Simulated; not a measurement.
Ligand exchange: SiH2(CH3)F + C4H11BO → SiH2(CH3)(OH) + C4H10BF

Species: SiH2(CH3)F, singlet; C4H11BO `CCB(O)CC`, singlet; SiH2(CH3)(OH), singlet; C4H10BF `CCB(F)CC`, singlet. The partners trade F for OH: Si–F and B–OH bonds give way to Si–OH and B–F.

Shapes, held fixed at every level: PBE0-D4/def2-TZVP. Flexible molecules stand in one conformer, not always the lowest. Programs: an electronic-structure code. Electronic energies: no zero-point or thermal term.

**Question.** Estimate ΔE of this reaction.

**Answer.** The highest level, CCSD(T)/CBS estimate, gives ΔE = +31.5 kJ/mol; the levels span +21.6 to +35.1. The column of differences is taken from that level and isn't an error. No measured value is set beside it here. The CBS estimate extrapolates MP2 from def2-TZVPP and def2-QZVPP and adds CCSD(T) − MP2 in the triple-zeta set, cores frozen.

```
               level                    kind  ΔE (kJ/mol)  less CCSD(T)/CBS estimate
       HF/def2-TZVPP            Hartree–Fock        +21.6                       -9.9
 BHLYP-D4/def2-TZVPP           global hybrid        +28.0                       -3.5
  wB97M-V/def2-TZVPP  range-separated hybrid        +28.7                       -2.8
  wB97X-V/def2-TZVPP  range-separated hybrid        +28.2                       -3.3
        MP2/def2-SVP     perturbation theory        +35.1                       +3.6
      MP2/def2-TZVPP     perturbation theory        +32.6                       +1.1
  CCSD(T)/def2-TZVPP   coupled cluster or CI        +30.8                       -0.7
CCSD(T)/CBS estimate   coupled cluster or CI        +31.5                        0.0
```

Cost: 23 of the runs behind this (inputs of 8 to 17 atoms) took 1.8 s to 7.4 min of wall time each (median 7.5 s), on 2 to 8 threads of various AMD EPYC and Intel Xeon processors (where recorded), plus one NVIDIA H100 GPU for one of the runs. Some hosts and some GPUs were shared, so the times are rough. The program was a development build.
